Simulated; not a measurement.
Computed with an electronic-structure code on PBE0-D4/def2-TZVP structures; ΔE is electronic, products minus reactants. CCSD(T)/CBS is the MP2 limit (def2-TZVPP, def2-QZVPP) plus CCSD(T) − MP2 in def2-TZVPP, frozen cores. Functionals use def2-TZVPP. B3LYP here is the variant with VWN-RPA as its local correlation; programs differ in this. For Ga, Ge outer-core shells are correlated without core-valence functions, which leaves a few kJ/mol of doubt a bond. Scalar relativity is left out up to krypton. One conformer a species, not always the lowest.

`[F][Zn][GaH2]` + `[F][GeH2][CH2]Cl` → `[F][GeH2][GaH2]` + `[F][Zn][CH2]Cl`  (redistribution)

Task: Is it downhill or uphill in electronic energy at CCSD(T)/CBS, and by how much? (Estimate.)

Result: Computed: Uphill: ΔE = +0.33 eV.

Task: What do these levels give: r2SCAN-D4, PBE0-D4, B3LYP-D4, r2SCAN, HF/def2-TZVPP, MP2/def2-QZVPP? (Best estimate.)

Result: the program gave: r2SCAN-D4 0.27, PBE0-D4 0.29, B3LYP-D4 0.30, r2SCAN 0.27, HF/def2-TZVPP 0.41, MP2/def2-QZVPP 0.31 eV.

Largest T1 diagnostic among the species: 0.016.

In def2-TZVPP, CCSD(T) changes the Hartree–Fock value by −0.12 eV (the triples alone add −0.01 eV) and MP2 by −0.12 eV. From PBE to PBE0 (25 % exact exchange), in def2-TZVPP and without D4, ΔE moves by +0.04 eV.

Wall times of runs on species here (5 to 8 atoms): PBE0-D4/def2-TZVPP single point (4 runs), 2.2 to 2.7 s each; PBE0-D4/def2-TZVP vibrational analysis (3 runs), 62 to 79 s each. They ran on 2 to 4 threads of various AMD EPYC and Arm Neoverse processors. The hosts were shared, and the program was a development build.
